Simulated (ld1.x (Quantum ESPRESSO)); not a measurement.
The numbers below are computed, except where a source is named.
# Hardness and transferability of assorted potentials

Generated with ld1.x 7.5 (TM, RRKJ, ultrasoft, PAW), atompaw 4.2 or ONCVPSP 4.0.1. The cutoff is in Ry: for ld1.x and atompaw files where the sum of valence levels is converged to 10 mRy in a Bessel basis, for ONCV files where the hardest occupied wave has 1 mHa per electron of residual kinetic energy. The error is the largest all-electron minus pseudo excitation energy over each file’s own four to seven test configurations (ionisations up to +4, promotions, holes and added fractions of an electron), all of which were solved. The labels leave out finer settings (local radius, basis sizes, second energies), which also bear on the numbers. Spin-polarised tests are not counted. The rows are a selection from randomly drawn settings: files with unsolved tests, undetermined cutoffs or missed reference levels are left out.

A true bound ghost makes a file unfit for plane-wave use even where its test errors are small: the radial tests pick states by their node count and pass the ghost by.

```csv
element,potential,cutoff (Ry),largest error (meV),bound ghosts
Rb,"TM, LDA (PZ), scalar-relativistic, rc 2.10/1.64/3.92 (spd), local s, core correction yes, reference 4s2 4p6 4d1 5s0 5p0",35,+581,none
In,"ultrasoft, PBEsol, fully relativistic, rc 2.35/2.80/1.85 (spd), local smoothed, core correction no, reference 4d10 5s1.5 5p1.5",35,+7.0,none
In,"TM, PBE, scalar-relativistic, rc 2.15/1.15/1.45 (spd), local p, core correction no, reference 4p6 4d10 5s1 5p0",140,+99,s
Sm,"PAW, PW91, scalar-relativistic, rc 2.10/2.35/3.20/1.25 (spdf), local smoothed, core correction yes, reference 4f6 5s2 5p6 5d0 6s2 6p0",110,+214,none
Ir,"PAW, BP86, scalar-relativistic, rc 1.50/1.90/2.30 (spd), local smoothed, core correction yes, reference 5s2 5p6 5d6 6s0 6p0",30,+20,none
Bk,"TM semilocal, PBE, scalar-relativistic, rc 3.20/4.20/2.50/1.10 (spdf), local s, core correction yes, reference 5f9 6d0 7s2 7p0",180,-3425,none
```

Q: Fill in the row for Rh: RRKJ, revPBE, scalar-relativistic, rc 1.15/1.50/1.30 (spd), local s, core correction yes, reference 4s2 4p6 4d6 5s0 5p0.

A: cutoff 110 Ry, largest error +358 meV, bound ghosts: none.

Q: Fill in the row for Ga: RRKJ, PBEsol, scalar-relativistic, rc 1.95/2.45/1.25/2.00 (spdf), local s, core correction yes, reference 3d10 4s2 4p1.

A: cutoff 160 Ry, largest error -528 meV, bound ghosts: none.

Q: Fill in the row for Nb: TM, Wu–Cohen, non-relativistic, rc 1.80/1.95/2.30 (spd), local smoothed, core correction yes, reference 4s2 4p6 4d5 5s0 5p0.

A: cutoff 40 Ry, largest error -395 meV, bound ghosts: none.

Run times: 9 timed runs behind this needed 1.6 to 7 s of wall time each (median 2.1 s), on one thread (processor not recorded).
